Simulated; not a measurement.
Species: the europium ion Eu2+. Configuration: [Xe] 4f7 (the NIST ground configuration). All-electron calculation, Dirac Kohn-Sham, PBE, spin-unpolarised, spherical densities, point nucleus; open shells are shared between the two j in proportion to 2j + 1; speed of light set to 116.481 atomic units (0.85 times the physical value, a model run). Program: a radial shooting solver on a logarithmic mesh with Libxc functionals.

Normalised radial functions P(r) = r R(r) (large component), r in bohr:

r	5p3/2
0.002798	0.0043
0.003232	0.0056
0.003703	0.0071
0.004276	0.0093
0.004899	0.0118
0.005658	0.0152
0.006482	0.0192
0.007486	0.0245
0.008577	0.0308
0.009905	0.0389
0.01135	0.0482
0.01311	0.0600
0.01501	0.0733
0.0172	0.0886
0.01987	0.1069
0.02276	0.1260
0.02629	0.1473
0.03012	0.1675
0.03478	0.1871
0.03985	0.2018
0.04602	0.2100
0.05272	0.2077
0.06089	0.1906
0.06976	0.1577
0.08056	0.1032
0.0923	0.0337
0.1066	-0.0544
0.1221	-0.1429
0.141	-0.2282
0.1616	-0.2849
0.1866	-0.3017
0.2138	-0.2640
0.2469	-0.1629
0.2829	-0.0186
0.3241	0.1503
0.3743	0.3185
0.4288	0.4273
0.4952	0.4521
0.5674	0.3723
0.6553	0.1848
0.7507	-0.0607
0.867	-0.3462
0.9933	-0.5930
1.147	-0.7882
1.314	-0.8861
1.518	-0.8920
1.739	-0.8173
2.008	-0.6798
2.301	-0.5247
2.657	-0.3640
3.044	-0.2354
3.516	-0.1333
4.028	-0.0695
4.652	-0.0303
5.33	-0.0119

5p3/2: eigenvalue -36.171 eV, 3 radial nodes at r = 0.0977, 0.287, 0.727 bohr, <r> = 1.64 bohr, 90 % of the charge inside 2.41 bohr.

Run time: the run behind this took 0.13 s of wall time on one thread (processor not recorded).
